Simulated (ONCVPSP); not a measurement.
**Pseudopotential generation for americium (Am): ONCV, PBEsol, scalar-relativistic.**

Am (Z = 95), optimised norm-conserving Vanderbilt (ONCV), made with ONCVPSP 4.0.1 (PBEsol, scalar-relativistic). Core [Xe] 4f14 5d10 5f7, reference 6s2 6p6 7s2. Waves: 6s+7s: rc 2.00 bohr, ncon 5, nbas 10, qcut 5.7 1/bohr, 2 projectors; 6p: rc 2.60 bohr, ncon 4, nbas 8, qcut 4.9 1/bohr, 2 projectors, debl 0.7 Ha; d scattering state at 0.14 Ha: rc 2.10 bohr, ncon 4, nbas 8, qcut 3.9 1/bohr, 2 projectors, debl 0.8 Ha. Local part: polynomial inside 2.00 bohr (lpopt 5, dvloc0 0 Ha). Core correction: Teter function, fcfact 5.5, rcfact 1.35.

In the p channel the program set the typed energies aside and used -0.841, 0.250 Ha. In the d channel the program set the typed energies aside and used 0.050, 0.850 Ha.

All-electron outer shells of the reference configuration (PBEsol, scalar-relativistic, ld1.x):

```csv
shell,level (eV),outermost node (bohr),outermost maximum (bohr)
6p,-22.90,0.83,1.52
7s,-3.91,1.66,3.43
5f,-2.56,0.41,0.96
```

**Question.** Does the generator finish with these settings?

**Answer.** Yes, a potential is produced and its reference levels are reproduced.

**Question.** Estimate the cutoffs (Ha) at which the residual kinetic energy of the hardest occupied pseudo-wave falls to 1 and 0.1 mHa per electron.

**Answer.** 14 Ha and 17 Ha.

**Question.** What does a ghost test show?

**Answer.** No bound ghost flagged; GHOST(+) flagged for s at 125.1 eV.

**Question.** Tests: 6s2 6p6 7s1; 6s2 6p6 7s0; 6s2 6p6 7s1.5; 6s2 6p5 7s2. Which has the largest error in its energy relative to the reference configuration, and how large is it?

**Answer.** 6s2 6p5 7s2, with -650 meV (all-electron minus pseudo) on +27.53 eV.

Cost: the ONCVPSP run behind this took 5.9 s of wall time on one thread (processor not recorded).
